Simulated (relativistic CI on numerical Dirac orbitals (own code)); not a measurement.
# Sensitivity of the levels of Md LXV to α and to the nuclear radius

Method of calculation: Dirac-Coulomb-Breit CI, KLI orbitals optimised for each configuration, derivatives by finite differences, unscaled Slater integrals, QED left out (own radial code, finite nucleus).

Configuration list (outside the closed core [Ar] 3d10): 4s2 4p6 4d, 4s2 4p6 4f, 4s2 4p5 4d2, 4s2 4p5 4d 4f, 4s 4p6 4d2, 4s 4p6 4d 4f. Double excitations out of closed p, d and f shells are left out; levels of such configurations are missing from the list, as are those of other unlisted configurations, and high levels can miss mixing partners.

With x = (α/α₀)² − 1 an excitation energy changes as ω = ω₀ + qx; K = 2q/ω₀ is the relative enhancement. Terms are leading LS components, so labels can repeat. The field-shift factor is F = δν/δ⟨r²⟩ for the transition from the lowest level.

Lowest level 4s2 4p6 4d 2D_3/2.

```
               Level  ω₀ (cm⁻¹)   q (cm⁻¹)  F (GHz/fm²)
   4s2 4p6 4d 2D_5/2     786579     821100          107
 4s2 4p5 4d2 4D°_3/2    2067828     174200          131
 4s2 4p5 4d2 4D°_1/2    2094714     195600          138
 4s2 4p5 4d2 4F°_5/2    2116326     180000          131
 4s2 4p5 4d2 2G°_7/2    2128266     171600          125
 4s2 4p5 4d2 2P°_3/2    2243038     187200          135
 4s2 4p5 4d2 4D°_5/2    2814806     990400          235
 4s2 4p5 4d2 4G°_9/2    2851773     990100          227
 4s2 4p5 4d2 4F°_7/2    2865439     995900          233
 4s2 4p5 4d2 4D°_3/2    2893288      1e+06          240
 4s2 4p5 4d2 4P°_5/2    2897691     996800          237
4s2 4p5 4d2 2H°_11/2    2909657     989900          227
 4s2 4p5 4d2 2G°_7/2    2917642     990200          237
 4s2 4p5 4d2 2S°_1/2    2947018     994400          240
 4s2 4p5 4d2 2F°_7/2    2979858     995300          244
 4s2 4p5 4d2 4D°_5/2    2983844     992800          241
 4s2 4p5 4d2 4S°_3/2    3003239     999100          244
 4s2 4p5 4d2 2G°_9/2    3011868     992700          241
 4s2 4p5 4d2 2F°_5/2    3055071     936100          261
 4s2 4p5 4d2 2D°_3/2    3173767  1.033e+06          204
 4s2 4p5 4d2 2P°_1/2    3243131  1.003e+06          222
  4s2 4p6 4f 2F°_5/2    3461758     923300          273
  4s2 4p6 4f 2F°_7/2    3486091  1.215e+06          328
```

At this charge energies of transitions that change n are usually good to better than 1 %, and those within a shell (Δn = 0) to a few per cent.

Q: Which transition from the lowest level has the largest |K|?

A: 4s2 4p6 4d 2D_5/2 at 786579 cm⁻¹, K = 2.09.
